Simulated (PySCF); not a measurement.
Ge(H)2(Me)(vinyl) (C₃H₈Ge), SMILES C=[CH][GeH2][CH3]. Heavy atoms are numbered as in [GeH2:1]([CH3:2])[CH:3]=[CH2:4]. Hydrogens are named by the atom that carries them.

Coordinates come from a PBE0-D3(BJ)/def2-SVP optimisation. The structure was generated by enumeration, and PubChem lists no compound with its InChIKey, so it may never have been made. The values are those of a single conformer.

Calculation: HF/def2-TZVP run with PySCF.

Atomic charges (e), one atom of each kind:

```tsv
atom	IAO	meta-Löwdin
Ge1 (GeH2)	0.85	0.70
C2 (CH3)	-0.66	-0.53
C3 (CH)	-0.41	-0.34
C4 (CH2)	-0.25	-0.20
H on Ge1	-0.16	-0.13
H on C2	0.13	0.11
H on C3	0.14	0.11
H on C4	0.13	0.10
```
